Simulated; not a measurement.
`O[SiH2]C[AsH2]` + `[OH][GeH2][NH][SiH3]` → `O[SiH2][NH][GeH2][OH]` + `[SiH3]C[AsH2]`  (redistribution)

Program: an electronic-structure code. Geometries: PBE0-D4/def2-TZVP. ΔE: electronic, gas phase. CCSD(T)/CBS adds triple-zeta CCSD(T) − MP2 to the extrapolated MP2 energy (def2 sets, frozen cores). DFT in def2-TZVPP. B3LYP here is the variant with VWN-RPA as its local correlation; programs differ in this. For As, Ge outer-core shells are correlated without core-valence functions, which leaves a few kJ/mol of doubt a bond. Scalar relativity is left out up to krypton. One conformer a species, not always the lowest.

```json
{"level": "PBE0-D4", "ΔE (kcal/mol)": "-4.3"}
{"level": "B3LYP-D4", "ΔE (kcal/mol)": "-4.4"}
{"level": "ωB97X-V", "ΔE (kcal/mol)": "-4.2"}
{"level": "ωB97M-V", "ΔE (kcal/mol)": "-4.4"}
{"level": "B2PLYP", "ΔE (kcal/mol)": "-3.7"}
{"level": "HF/def2-TZVPP", "ΔE (kcal/mol)": "-2.8"}
{"level": "CCSD(T)/def2-TZVPP", "ΔE (kcal/mol)": "-4.1"}
{"level": "SCS-MP2/def2-QZVPP", "ΔE (kcal/mol)": "-3.5"}
```

Q: What does CCSD(T)/CBS give? (Best estimate.)

A: the program gave: -4.1 kcal/mol. The listed levels differ from it by -0.2, -0.3, -0.1, -0.3, 0.4, 1.3, 0.0, 0.6 kcal/mol.

Largest T1 diagnostic among the species: 0.012.

The D4 term adds −1.1 kcal/mol with B3LYP and −0.5 kcal/mol with PBE0; it sums over pairs of atoms, weighted by their polarisabilities, and B3LYP, whose exchange is more repulsive, gets the larger term. In def2-TZVPP, CCSD(T) changes the Hartree–Fock value by −1.3 kcal/mol (the triples alone add −0.2 kcal/mol) and MP2 changes it by −1.2 kcal/mol.

CCSD(T)/CBS has its own doubt, a few kJ/mol and more with outer-core shells, so smaller differences from it don't rank the levels.

Wall-clock times of runs on species here (10 to 12 atoms): PBE0-D4/def2-TZVPP single point (4 runs), 2.6 to 5.5 s each on 2 to 4 threads, plus one NVIDIA H100 GPU for one of the runs; PBE0-D4/def2-TZVP vibrational analysis, 3.5 min on 2 threads. They ran on various AMD EPYC and Arm Neoverse processors. The hosts and some GPUs were shared, and the program was a development build.
